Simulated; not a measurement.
All-electron atom: K8+ in [He] 2s1 2p6 3s2 (not the ground configuration).

Method: non-relativistic Kohn-Sham, PBE, spin-polarised, spherical densities, point nucleus; open shells are filled with parallel spins first; computed with a radial shooting solver on a logarithmic mesh with Libxc functionals.

Energy parts (eV):
total: -15365.110
kinetic: 15354.820
electron-nucleus: -34381.361
Hartree: 4406.566
exchange-correlation: -745.135

Orbitals (lengths in bohr, moments of r in powers of bohr):
| orbital | occ. | eigenvalue (eV) | <r> | <r^4> |
|---|---|---|---|---|
| 1s up | 1 | -3723.280 | 0.08145 | 0.0002036 |
| 1s down | 1 | -3720.561 | 0.08147 | 0.0002036 |
| 2s up | 1 | -543.2290 | 0.3798 | 0.05042 |
| 2s down | 0 | -537.9593 | 0.3808 | 0.05113 |
| 2p up | 3 | -476.0150 | 0.3388 | 0.04033 |
| 2p down | 3 | -471.3569 | 0.3392 | 0.04081 |
| 3s up | 1 | -173.2486 | 1.030 | 2.157 |
| 3s down | 1 | -172.6227 | 1.034 | 2.186 |

The highest occupied level is 3s down at -172.62 eV. The configuration is held as typed, so some empty levels lie below it. The spin density at the nucleus is 181.1 e/bohr^3 (1s 1.9, 2s 179.0, 3s 0.2), a Fermi contact field of 9.5e+03 T. The density falls to 0.001 e/bohr^3 at r = 2.14 bohr. Spin moment in Bohr magnetons: 1. Summed over all electrons, <r^2> = 3.456 bohr^2, which gives a Langevin (diamagnetic) susceptibility term of -2.74 x 10^-6 cm^3/mol.

Time and hardware: the run behind this took 0.12 s on one thread (processor not recorded).
